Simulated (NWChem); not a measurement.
System: BH2OF3; SMILES of its parts FB(F)F.O

Here is an NWChem input.

```
start job
memory heap 200 mb stack 900 mb global 1100 mb
geometry units angstroms noautoz
  B     -0.001054     0.261151     0.028487
  F      1.095023     0.301950     0.821903
  F     -1.193948     0.315686     0.665376
  F      0.084524     0.898181    -1.144309
  O      0.017155    -1.431283    -0.422418
  H     -0.769117    -1.823765    -0.015853
  H      0.784606    -1.820930     0.021098
end
basis spherical
  * library def2-svp
end
dft
  xc r2scan
  iterations 150
  vectors input atomic output neutral.movecs
end
task dft energy
charge 1
dft
  odft
  mult 2
  vectors input atomic output cation.movecs
end
task dft energy
```

Coordinates come from a PBE0/def2-SVP optimisation.

Ions are spin-unrestricted doublets at the neutral geometry; other ion states weren't tried.

### Question
Give the results of this calculation. (r2SCAN/def2-SVP, vertical spin-unrestricted ions.) Quantities: vertical ionisation energy, ΔSCF (eV); −ε(HOMO) (eV).

### Answer
```yaml
vertical ionisation energy, ΔSCF (eV): 12.96
"−ε(HOMO) (eV)": 8.90
```
